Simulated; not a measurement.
`[SiH3][O][In]([Cl])[Cl]` + `C[SiH](F)CCl` → `[F][In]([Cl])[O][SiH3]` + `C[SiH](Cl)CCl`  (redistribution)

Calculated with an electronic-structure code (gas phase, PBE0-D4/def2-TZVP geometries, no zero-point term in ΔE). CBS: MP2 limit from def2 TZ/QZ plus the TZ coupled-cluster correction, frozen cores. Functionals use def2-TZVPP. Elements past krypton have def2 core potentials. For In outer-core shells are correlated without core-valence functions, which leaves a few kJ/mol of doubt a bond. One conformer a species, not always the lowest.

`[SiH3][O][In]([Cl])[Cl]`:

Cartesian coordinates in Å:
```
Si 1.017 -0.491 -1.029
O 0.498 0.524 0.148
In -1.090 0.714 1.262
Cl -2.825 -0.773 1.038
Cl -1.152 2.438 2.765
H -0.030 -1.493 -1.375
H 2.232 -1.212 -0.565
H 1.350 0.294 -2.246
```

`C[SiH](F)CCl`:

Z-matrix (Å, degrees):
```
C
Si 1 1.850
H 1 1.092 2 110.2
H 1 1.092 2 110.7 3 -119.7
H 1 1.093 2 111.0 3 120.0
F 2 1.607 1 109.2 3 -178.1
C 2 1.877 1 111.8 3 -60.3
H 2 1.482 1 112.5 3 62.5
Cl 7 1.789 2 107.2 1 64.1
H 7 1.091 2 112.9 1 -54.3
H 7 1.090 2 112.6 1 -177.7
```

`[F][In]([Cl])[O][SiH3]`:

Z-matrix (Å, degrees):
```
Si
O 1 1.641
H 1 1.485 2 107.8
H 1 1.489 2 111.0 3 -119.7
H 1 1.488 2 111.0 3 119.7
In 2 1.946 1 136.1 3 177.5
Cl 6 2.279 2 124.0 1 -179.0
F 6 1.932 2 116.1 1 1.1
```

`C[SiH](Cl)CCl`:

Z-matrix (Å, degrees):
```
C
Si 1 1.853
H 1 1.092 2 110.0
H 1 1.092 2 110.5 3 -119.9
H 1 1.092 2 110.7 3 120.1
Cl 2 2.067 1 109.6 3 -177.7
C 2 1.877 1 112.0 3 -60.1
H 2 1.481 1 112.4 3 62.9
Cl 7 1.788 2 107.9 1 62.4
H 7 1.090 2 112.1 1 -179.0
H 7 1.090 2 112.3 1 -56.3
```

CCSD(T)/CBS gives +98.0 kJ/mol.

Q: Another level gave +98.9 kJ/mol. Which?
A. ωB97X-V/def2-TZVPP
B. MP2/def2-TZVPP
C. PBE/def2-TZVPP
D. CCSD/def2-TZVPP

A: B. MP2/def2-TZVPP 98.9, PBE 87.0, ωB97X-V 94.7, CCSD/def2-TZVPP 103.5 kJ/mol.

Largest T1 diagnostic among the species: 0.015.

In def2-TZVPP, CCSD(T) changes the Hartree–Fock value by −14.8 kJ/mol (the triples alone add −3.1 kJ/mol) and MP2 changes it by −16.3 kJ/mol. From PBE to PBE0 (25 % exact exchange), in def2-TZVPP and without D4, ΔE moves by +8.6 kJ/mol.

CCSD(T)/CBS has its own doubt, a few kJ/mol and more with outer-core shells, so smaller differences from it don't rank the levels.

Wall times of runs on species here (8 to 11 atoms): PBE0-D4/def2-TZVPP single point (4 runs), 2.9 to 4.2 s each; wB97X-V/def2-TZVPP single point (4 runs), 7 to 10 s each; PBE0-D4/def2-TZVP relaxation (4 runs), 18 to 65 s each; PBE0-D4/def2-TZVP vibrational analysis (2 runs), 2.3 to 2.5 min each; CCSD(T)/def2-TZVPP single point (4 runs), 2.4 to 3.9 min each. They ran on 4 threads of Arm Neoverse V2 (where recorded). Some hosts were shared, and the program was a development build.
